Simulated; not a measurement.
Am+, configuration [Rn] 5f7 7s1 (the NIST ground configuration).

All-electron calculation, Dirac Kohn-Sham, XLYP, spin-unpolarised, spherical densities, finite nucleus; open shells fill j = l - 1/2 first; Fermi nuclear charge, rms radius 5.9048 fm. Program: a radial shooting solver on a logarithmic mesh with Libxc functionals.

Energy parts (hartree):
total: -30498.7111
kinetic: 37965.2518
electron-nucleus: -79262.7360
Hartree: 11309.6116
exchange-correlation: -510.8384

Orbitals (lengths in bohr, moments of r in powers of bohr; <r^-3> diverges for s and p1/2; r(90%) holds 90 % of the orbital's charge):
orbital	occ.	eigenvalue (hartree)	<r^2>	<r^4>	<r^-3>	r(90%)
1s1/2	2	-4597.321	0.0002391	1.652e-07	-	0.0242
2s1/2	2	-869.3895	0.003502	0.00002203	-	0.0853
2p1/2	2	-840.3594	0.002391	0.00001244	-	0.0737
2p3/2	4	-675.1492	0.003552	0.00002483	39740	0.0878
3s1/2	2	-221.8307	0.02267	0.0007822	-	0.207
3p1/2	2	-208.3570	0.02027	0.0006578	-	0.199
3p3/2	4	-169.9718	0.02635	0.001087	9997	0.226
3d3/2	4	-148.4611	0.01969	0.0006822	1785	0.201
3d5/2	6	-140.8137	0.02130	0.0007862	1347	0.209
4s1/2	2	-57.67111	0.1044	0.01562	-	0.435
4p1/2	2	-51.49000	0.1036	0.01574	-	0.437
4p3/2	4	-41.32054	0.1304	0.02473	2685	0.489
4d3/2	4	-31.44293	0.1287	0.02546	453.0	0.495
4d5/2	6	-29.59222	0.1370	0.02878	332.3	0.510
4f5/2	6	-16.58976	0.1282	0.02901	83.72	0.512
4f7/2	8	-16.09422	0.1322	0.03077	78.01	0.519
5s1/2	2	-13.08899	0.4397	0.2708	-	0.885
5p1/2	2	-10.62140	0.4739	0.3200	-	0.924
5p3/2	4	-8.12023	0.5972	0.5094	657.0	1.04
5d3/2	4	-4.49175	0.7448	0.8379	92.85	1.18
5d5/2	6	-4.11980	0.7977	0.9636	66.97	1.22
6s1/2	2	-2.06985	2.166	6.792	-	1.98
6p1/2	2	-1.35657	2.743	11.33	-	2.26
6p3/2	4	-0.96921	3.762	21.67	95.16	2.66
7s1/2	1	-0.33335	15.69	367.8	-	5.42
5f5/2	6	-0.32549	2.272	13.26	7.567	2.21
5f7/2	1	-0.28349	2.508	17.06	6.742	2.33

The highest occupied level is 5f7/2 at -7.714 eV. The electron density at the nucleus is 7.887e+06 e/bohr^3. The density falls to 0.001 e/bohr^3 at r = 4.55 bohr. For comparison, the ionisation energy in NIST's Atomic Spectra Database is 11.7 eV (semi-empirical). In exact Kohn-Sham theory the highest level is minus the ionisation energy, but local and semilocal functionals leave it too shallow, through self-interaction and a potential that decays too fast; potentials with the right tail come closer.

Beside tabulated values, note that spin-unpolarised runs miss the spin-polarisation part of the exchange energy of open shells.

Cost: the calculation behind this took 0.23 s of wall time on one thread (processor not recorded).
